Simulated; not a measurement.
`CO[SiH](F)N=C=O` → `CO[Si]F` + `N=C=O`  (silylene formation by 1,1-elimination)

Program: an electronic-structure code. Geometries: PBE0-D4/def2-TZVP. ΔE: electronic, gas phase. CBS: MP2 limit from def2 TZ/QZ plus the TZ coupled-cluster correction, frozen cores. This one scheme is used for every species. DFT in def2-TZVPP. Each species was taken in one conformer, which may not be the lowest.

`CO[SiH](F)N=C=O`:

Cartesian coordinates in Å:
```
C 1.437 -0.664 -1.028
O 0.300 0.128 -1.312
Si -1.030 0.277 -0.416
F -1.864 -1.075 -0.402
N -0.610 0.598 1.200
C -0.755 0.866 2.356
O -0.850 1.128 3.484
H 1.790 -0.495 -0.006
H 2.225 -0.381 -1.725
H 1.212 -1.725 -1.158
H -1.856 1.342 -0.993
```

`CO[Si]F`:

```xyz
7

C     0.533    0.624    0.052
O    -0.508    0.017    0.795
Si   -1.475   -1.260    0.503
F    -0.967   -1.756   -0.955
H     0.693    0.116   -0.901
H     0.273    1.668   -0.133
H     1.452    0.591    0.639
```

`N=C=O`:

```xyz
4

N     0.153   -0.182   -0.728
C    -0.178   -0.148    0.433
O    -0.538   -0.250    1.533
H     0.563    0.580   -1.238
```

| species | BLYP-D4 energy (Eh) |
| --- | --- |
| `CO[SiH](F)N=C=O` | -673.44012 |
| `CO[Si]F` | -504.62183 |
| `N=C=O` | -168.73745 |

(1) Work out ΔE.

Largest T1 diagnostic among the species: 0.018.

Results:

(1) ΔE = (-504.62183) + (-168.73745) − (-673.44012) = 0.08084 Eh = +212.2 kJ/mol. CCSD(T)/CBS gives +246.3 kJ/mol.

In def2-TZVPP, CCSD(T) changes the Hartree–Fock value by −22.3 kJ/mol (the triples alone add −3.1 kJ/mol) and MP2 changes it by −6.6 kJ/mol. From r2SCAN to r2SCAN0 (25 % exact exchange), in def2-TZVPP and without D4, ΔE moves by +11.8 kJ/mol. At CCSD(T), def2-SVP lies −15.8 kJ/mol from the extrapolated value and def2-TZVPP −3.9 kJ/mol.

Wall-clock times of runs on species here (4 to 11 atoms): BLYP-D4/def2-TZVPP single point (3 runs), 0.95 to 11 s each on 2 threads, plus one NVIDIA H100 GPU for one of the runs; PBE0-D4/def2-TZVP vibrational analysis (3 runs), 16 to 68 s each on 2 threads, plus one NVIDIA H100 GPU for one of the runs. The processor was AMD EPYC 7R13 (where recorded). Some hosts and some GPUs were shared, so the times are rough. The program was a development build.
